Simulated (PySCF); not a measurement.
Someone meant to run HF/pcseg-1 (PySCF) on HAl (SMILES [AlH]), singlet, geometry from GFN2-xTB (such geometries of metal compounds can be far from the true shape).

The PySCF input:
```python
from pyscf import gto, scf

mol = gto.Mole()
mol.atom = '''
    Al   -0.000000   -0.000000   -0.115220
    H     0.000000    0.000000    1.497855
'''
mol.basis = 'pcseg-1'
mol.charge = 0
mol.spin = 1
mol.verbose = 4
mol.build()

mf = scf.RHF(mol)
mf.kernel()
mf.analyze()
```

The log (banner, timings and long lists left out):

```
Traceback (most recent call last):
  File "input.py", line 12, in <module>
  File "site-packages/pyscf/gto/mole.py", line 2604, in build
  File "site-packages/pyscf/gto/mole.py", line 2392, in nelec
RuntimeError: Electron number 14 and spin 1 are not consistent
Note mol.spin = 2S = Nalpha - Nbeta, not 2S+1
```

### Question
Why isn't this the intended calculation, and what should change?

### Answer
spin was given the multiplicity 2S+1, but PySCF reads 2S. The program stops before any SCF cycle: `RuntimeError: Electron number 14 and spin 1 are not consistent`. Mend: spin=0.
```diff
 mol.charge = 0
-mol.spin = 1
+mol.spin = 0
 mol.build()
```
The mended run converges to -242.42938 Eh.
